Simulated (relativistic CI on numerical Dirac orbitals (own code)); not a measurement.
## Inner-shell lines of W38+

Computed by Dirac-Coulomb-Breit CI, orbitals from a KLI potential per configuration, model QED (radiative potential, 1s self-energy scaled to tabulated hydrogen-like ionisation energies), unscaled Slater integrals (own radial code, finite nucleus).

Configuration list (outside the closed core 1s2 2s2 3s2 3p6 3d10 4s2 4p6): 2p6, 2p5.4d, 2p5.5s, 2p5.5d. Levels of other configurations are missing.

The table holds the strongest lines. The upper levels have an inner-shell vacancy. Auger decay, open to those above the ionisation limit, is not computed, and radiative decays to configurations outside the model are missing too. Absolute energies can be off by a few tenths of a per cent, so close lines can change order. LS names give the leading component, which can be well under half, for lower levels too. Brackets number the levels in order of energy.

```json
{"λ (Å)": "1.21237", "Upper": "2p5.4d 3P°_1 [3]", "Lower": "2p6 1S_0 [1]", "A (s⁻¹)": "1.59e+13", "gA (s⁻¹)": "4.76e+13"}
{"λ (Å)": "1.20895", "Upper": "2p5.4d 1P°_1 [9]", "Lower": "2p6 1S_0 [1]", "A (s⁻¹)": "5.38e+14", "gA (s⁻¹)": "1.61e+15"}
{"λ (Å)": "1.15231", "Upper": "2p5.5s 1P°_1 [11]", "Lower": "2p6 1S_0 [1]", "A (s⁻¹)": "1.29e+13", "gA (s⁻¹)": "3.86e+13"}
{"λ (Å)": "1.13521", "Upper": "2p5.5d 3P°_1 [13]", "Lower": "2p6 1S_0 [1]", "A (s⁻¹)": "7.10e+12", "gA (s⁻¹)": "2.13e+13"}
{"λ (Å)": "1.13392", "Upper": "2p5.5d 1P°_1 [19]", "Lower": "2p6 1S_0 [1]", "A (s⁻¹)": "2.32e+14", "gA (s⁻¹)": "6.97e+14"}
{"λ (Å)": "1.07153", "Upper": "2p5.4d 3D°_1 [21]", "Lower": "2p6 1S_0 [1]", "A (s⁻¹)": "3.38e+14", "gA (s⁻¹)": "1.02e+15"}
{"λ (Å)": "1.0248", "Upper": "2p5.5s 3P°_1 [25]", "Lower": "2p6 1S_0 [1]", "A (s⁻¹)": "4.26e+12", "gA (s⁻¹)": "1.28e+13"}
{"λ (Å)": "1.01103", "Upper": "2p5.5d 3D°_1 [27]", "Lower": "2p6 1S_0 [1]", "A (s⁻¹)": "1.45e+14", "gA (s⁻¹)": "4.35e+14"}
```

Run time: the calculation behind this took 0.33 s (wall time) on one thread (processor not recorded).
